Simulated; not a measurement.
## Which method gave which barrier?

Saddle point of CH₅AlClN, closed shell (CH₅AlClN ([CH3][NH][AlH][Cl]) → CH₅N ([CH3][NH2]) + AlCl (still joined by a long Al–N bond); bonds formed: N2–H4; bonds broken: Al1–H4; bonds weakened to dative contacts: Al1–N2), PBE0-D4/def2-TZVP structure:

Al1  (-1.531, 0.729, -1.025)
N2  (-0.443, -0.427, -0.025)
C3  (0.839, -0.289, 0.653)
H4  (-0.745, -0.700, -1.497)
Cl5  (-0.715, 2.695, -0.852)
H6  (-0.924, -1.282, 0.244)
H7  (1.340, 0.609, 0.291)
H8  (0.695, -0.182, 1.733)
H9  (1.484, -1.154, 0.479)
(Å)

Basis: def2-TZVPP, with def2-QZVPP for the basis limit; cores frozen in the correlated methods. B3LYP uses VWN-RPA correlation. Extrapolation: Hartree–Fock as exp(−7.88 √X), correlation as X^−2.97. Four methods, as single points on the PBE0-D4 structures, gave these electronic barriers from the start structure: 53.87, 62.58, 65.16, 85.55 kcal/mol.

Problem. The methods were, in alphabetical order, B3LYP-D4, HF, MP2, PBE-D4. Which gave which? (A judgement: the text doesn't fix the answer.)

Solution. By the calculation: PBE-D4 53.87; B3LYP-D4 62.58; MP2 65.16; HF 85.55 kcal/mol. For comparison, CCSD(T) at an estimated basis limit (MP2 extrapolated from triple and quadruple zeta, plus CCSD(T) − MP2 in triple zeta) gives 63.93 kcal/mol.

The T1 diagnostic stays at or below 0.015. The restricted Hartree–Fock reference is unstable towards an unrestricted one at one or more of these structures. A large double-excitation amplitude points to some diradical character; no triplet was computed.

Labels in which every atom is bracketed show which atoms are joined, not bond orders.

For scale, one of the runs: CCSD(T)/def2-TZVPP, 216 basis functions, launched by `dft run in.yaml --threads 4 --pin off --events-out ev --progress --plain --max-ram 9574MiB`. Time: 74 s of wall clock on 4 CPU threads of an Intel Xeon; the host was shared. Peak host memory: 3 GiB.
